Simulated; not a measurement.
Ra35+, configuration [Kr] 4d10 4f7.

Calculated with a radial shooting solver on a logarithmic mesh with Libxc functionals: scalar-relativistic Kohn-Sham, SCAN, spin-polarised, spherical densities, finite nucleus; open shells are filled with parallel spins first (spin-orbit coupling, left out, can overturn this in heavy ions); meta-GGA in the generalised Kohn-Sham scheme; Fermi nuclear charge, rms radius 5.7211 fm.

Energy parts (eV):
part                       energy
total                  -661549.32
kinetic                 766587.25
electron-nucleus      -1595371.23
Hartree                 177786.98
exchange-correlation    -10552.33

Orbitals (lengths in bohr, moments of r in powers of bohr; <r^-3> diverges for s and p1/2):
orbital  occ.  eigenvalue (eV)      <r^2>  <r^-3>       <r^4>
1s up       1        -105512.4  0.0002963       -   2.476e-07
1s down     1        -105512.4  0.0002963       -   2.476e-07
2s up       1        -20459.99   0.004448       -  0.00003457
2s down     1        -20459.28   0.004448       -  0.00003456
2p up       3        -17442.18   0.003894   39450  0.00003023
2p down     3        -17441.58   0.003894   39450  0.00003022
3s up       1        -6031.566    0.02834       -    0.001208
3s down     1        -6021.085    0.02826       -    0.001201
3p up       3        -5178.454    0.02988    9468    0.001393
3p down     3        -5166.840    0.02978    9511    0.001384
3d up       5        -4387.558    0.02481    1090    0.001068
3d down     5        -4377.876    0.02470    1095    0.001058
4s up       1        -2350.583     0.1243       -     0.02175
4s down     1        -2332.745     0.1249       -     0.02197
4p up       3        -2056.609     0.1396    2697     0.02781
4p down     3        -2039.834     0.1404    2668     0.02814
4d up       5        -1748.530     0.1458   294.5     0.03159
4d down     5        -1731.325     0.1470   290.8     0.03209
4f up       7        -1433.296     0.1316   69.39     0.02813

The highest occupied level is 4f up at -1433.3 eV. For comparison, the ionisation energy in NIST's Atomic Spectra Database is 1460 eV (theoretical). In exact Kohn-Sham theory the highest level is minus the ionisation energy, but local and semilocal functionals leave it too shallow, through self-interaction and a potential that decays too fast; potentials with the right tail come closer.

Empty levels of this run are not shown, since the potential may be unsettled where no density lies.

The calculation behind this took 0.19 s (wall time) on one thread (processor not recorded).
